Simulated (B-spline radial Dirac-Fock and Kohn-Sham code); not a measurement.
# Two-hole binding energies of Fm⁷⁰⁺

System: fermium as Fm⁷⁰⁺, [Ar] 3d10 4s2.

Method: Dirac-Fock ΔSCF + Breit + QED. Computed with a radial atomic solver. U is the two-hole binding energy less the two single-hole energies, the effective repulsion of the holes after relaxation. Each two-hole energy is an average over J within one jj subconfiguration.

```tsv
holes	E(a) (eV)	E(b) (eV)	E(ab) (eV)	U (eV)
1s⁻²	146770.3	146770.3	296033.4	2492.8
1s⁻¹ 3p1/2⁻¹	146770.3	11271.7	158361.0	319.0
1s⁻¹ 3d3/2⁻¹	146770.3	9239.8	156262.1	252.0
2s⁻¹ 2p3/2⁻¹	32321.5	25593.9	58318.8	403.4
2s⁻¹ 3p1/2⁻¹	32321.5	11271.7	43842.3	249.1
2p1/2⁻¹ 3s⁻¹	31400.8	11679.5	43320.3	240.0
2s⁻¹ 3p3/2⁻¹	32321.5	9829.5	?	?
2s⁻¹ 3d3/2⁻¹	32321.5	9239.8	41804.4	243.0
2p1/2⁻¹ 3p3/2⁻¹	31400.8	9829.5	41460.0	229.8
2p1/2⁻¹ 3d5/2⁻¹	31400.8	8960.7	40598.5	237.0
2p3/2⁻¹ 3d3/2⁻¹	25593.9	9239.8	35077.7	244.0
3p1/2⁻²	11271.7	11271.7	22742.8	199.3
3p1/2⁻¹ 3p3/2⁻¹	11271.7	9829.5	21275.8	174.5
3d3/2⁻¹ 3d5/2⁻¹	9239.8	8960.7	18392.2	191.7
```

Task: Give the missing two-hole energy and U.

Result: E(ab) = 42371.0 eV and U = 219.9 eV.
